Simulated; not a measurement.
Calculated with an electronic-structure code (gas phase, PBE0-D4/def2-TZVP geometries, no zero-point term in ΔE). CBS: MP2 limit from def2 TZ/QZ plus the TZ coupled-cluster correction, frozen cores. Functionals use def2-TZVPP. HSE06 is defined as in plane-wave codes. For Na outer-core shells are correlated without core-valence functions, which leaves a few kJ/mol of doubt a bond.

Consider the redistribution: `[F][Na]` + `[CH3][Al]([SiH3])[Cl]` → `[CH3][Na]` + `[F][Al]([SiH3])[Cl]`.

| level | ΔE (eV) |
| --- | --- |
| r2SCAN0-D4 | 0.25 |
| HSE06-D4 | 0.21 |
| CAM-B3LYP-D4 | 0.18 |
| ωB97X-V | 0.27 |
| r2SCAN0 | 0.24 |
| HSE06 | 0.19 |
| RPA@PBE/def2-TZVPP | 0.01 |
| MP2/def2-TZVPP | 0.16 |

Question: What does CCSD(T)/CBS give? (An estimate is asked.)

Answer: the program gave: +0.20 eV. The listed levels differ from it by 0.05, 0.01, -0.02, 0.07, 0.04, -0.01, -0.19, -0.04 eV.

Largest T1 diagnostic among the species: 0.013.

Leaving LDA and LC-ωPBE aside and taking each functional with its dispersion term where it has one, the values, not all of them listed here, spread over 0.20 eV, from BLYP-D4 to ωB97X-V. In def2-TZVPP, CCSD(T) changes the Hartree–Fock value by −0.06 eV (the triples alone add −0.02 eV) and MP2 changes it by −0.03 eV.

CCSD(T)/CBS has its own doubt, a few kJ/mol and more with outer-core shells, so smaller differences from it don't rank the levels.

Wall times of runs on species here (2 to 10 atoms): BLYP-D4/def2-TZVPP single point (4 runs), 0.35 to 1.7 s each; CAM-B3LYP-D4/def2-TZVPP single point (4 runs), 0.4 to 9 s each; wB97X-V/def2-TZVPP single point (4 runs), 1.2 to 15 s each; PBE0-D4/def2-TZVP vibrational analysis (4 runs), 3.3 to 76 s each. They ran on 2 threads of AMD EPYC 7R13 (where recorded). Some hosts were shared with other jobs. The program was a development build.
